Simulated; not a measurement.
Pa20+, configuration [Kr] 4d10 4f14 5s2 5p4 5d5 (not the ground configuration). Calculated with a radial shooting solver on a logarithmic mesh with Libxc functionals: Dirac Kohn-Sham, PBE, spin-unpolarised, spherical densities, finite nucleus; open shells fill j = l - 1/2 first; Fermi nuclear charge, rms radius 5.6995 fm.

Normalised radial functions P(r) = r R(r) (large component), r in bohr:

```
   r/bohr * 5s1/2, o 5p1/2 (the largest magnitude, 1.47, reaches the edge; | marks zero, & curves that meet)
0.0009424                             o  *
 0.001406                             |o *
 0.002097                             |o  *
 0.003129                             |o   *
 0.004705                             | o  *
 0.007019                             |  o *
  0.01047                             |   *o
  0.01562                             *      o
   0.0233                        *    |       o
  0.03505                     *       |      o
  0.05228                        *    o
  0.07799                    o        |     *
   0.1164                   o         |           *
   0.1736                           * |   o
    0.261            *                |               o
   0.3894                           o | *
   0.5809   o                         |                          *
   0.8667         o                   |                  *
    1.293                         o   |   *
    1.944                             &
```

5s1/2: eigenvalue -692.39 eV, 4 radial nodes at r = 0.0157, 0.0647, 0.167, 0.379 bohr, <r> = 0.657 bohr, 90 % of the charge inside 0.921 bohr. 5p1/2: eigenvalue -630.74 eV, 3 radial nodes at r = 0.0535, 0.159, 0.380 bohr, <r> = 0.677 bohr, 90 % of the charge inside 0.954 bohr.

The run behind this took 0.2 s of wall time on one thread (processor not recorded).
